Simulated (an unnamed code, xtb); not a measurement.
PBE against PBE0 for [AlH2Cl2]−, multiplicity 1. Each level is taken at its own relaxed geometries (xtb for GFN2-xTB; the unnamed code for the rest; where no basis is named, def2-TZVPD; correlated levels with the program's default frozen cores; DFT functionals carry a dispersion term only where D3 is named).

The structure compared is the lowest at PBE0 among those that both levels reach and that pass the checks made (modes over 15 cm⁻¹, clear bonding, no singlet with degenerate open orbitals and, where defined, T1 under 0.022 for singlets or 0.03 for open shells and <S²> within 0.1 of the pure value). Its geometry at PBE:

```xyz
5

Al    -0.1241    -0.1241     0.0260
Cl     1.9867    -0.2171     0.7257
Cl    -0.4042     1.7996    -1.0579
H     -1.0911    -0.1211     1.3259
H     -0.3672    -1.3372    -1.0199
```
Charge -1, spin multiplicity 1.

| quantity | GFN2-xTB | PBE | PBE0 | MP2 |
|---|---|---|---|---|
| C2v saddle (square planar, trans Cl/H, Cl/H; mode on H atoms) above the C2v minimum (kcal/mol) | - | 38.6 | ___ | - |
| mean Al–H bond (Å) | 1.586 | 1.620 | ___ | 1.604 |
| mean Cl–Al bond (Å) | 2.102 | 2.226 | ___ | 2.213 |
| highest mode (cm⁻¹) | 1605 | 1762 | ___ | 1860 |
| harmonic zero-point energy (kcal/mol) | 9.40 | 9.81 | ___ | 10.36 |

Problem. Estimate the withheld PBE0 values from the levels shown.

Solution. 
- C2v saddle (square planar, trans Cl/H, Cl/H; mode on H atoms) above the C2v minimum (kcal/mol), PBE0: 40.7
- mean Al–H bond (Å), PBE0: 1.611
- mean Cl–Al bond (Å), PBE0: 2.209
- highest mode (cm⁻¹), PBE0: 1812
- harmonic zero-point energy (kcal/mol), PBE0: 10.11

PBE − PBE0: C2v saddle (square planar, trans Cl/H, Cl/H; mode on H atoms) above the C2v minimum (kcal/mol) -2.1; mean Al–H bond (Å) +0.009; mean Cl–Al bond (Å) +0.017; highest mode (cm⁻¹) -50; harmonic zero-point energy (kcal/mol) -0.31.

A dash: that level gave no like point that passes the checks.

Energy differences are electronic, without zero-point terms. The ab initio and DFT runs are restricted. MP2 started from a stationary point reached with PBE/def2-TZVPD. Only some starts were tried; other isomers or loose complexes may lie lower. Modes are matched by rank, not by symmetry. 

PBE0 is itself an approximate functional, so these are differences between two approximations. Differences are taken before rounding.
Bonds are judged by distance (1.2 times the sum of covalent radii, 1.32 for bridging hydrogen, 1.5 where pieces are held stiffly; atoms across a flat four-ring of two O, N, S or halogen bridges, and doubly bridged s-block atoms, are not joined).
